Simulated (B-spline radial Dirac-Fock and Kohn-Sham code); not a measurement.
Bk⁵⁸⁺: scattering cross sections and density moments

System: berkelium as Bk⁵⁸⁺, configuration [Kr] 4d3.

These are calculated numbers from a radial B-spline solver; the model is Dirac-Fock orbitals of the configuration average with a finite nucleus.

| Item | Value |
| --- | --- |
| Sum of ⟨r⟩ | 5.886 bohr |
| Sum of ⟨r²⟩ | 1.381 bohr² |
| Sum of ⟨1/r⟩ | 746.83 per bohr |
| Langevin diamagnetic susceptibility | -1.09 × 10⁻⁶ cm³/mol |
| Lamb shielding (α²/3)Σ⟨1/r⟩ | 13260 ppm |

Coherent scattering is the Thomson cross section weighted by f₀², without anomalous dispersion; incoherent scattering is Klein-Nishina weighted by S. The Lamb formula is the non-relativistic shielding expression. Electron correlation is left out. A dash stands where the photon energy is too low for the impulse approximation behind that column.

| hν (keV) | coherent (b) | incoherent (b) | incoherent per electron (b) |
| --- | --- | --- | --- |
| 5 | 970.6 | – | – |
| 8.0478 | 911.3 | – | – |
| 10 | 864.4 | – | – |
| 20 | 605.7 | 4.457 | 0.114 |
| 30 | 419.5 | 6.799 | 0.174 |
| 50 | 232.0 | 9.755 | 0.250 |
| 100 | 84.58 | 12.60 | 0.323 |
| 200 | 27.10 | 12.96 | 0.332 |
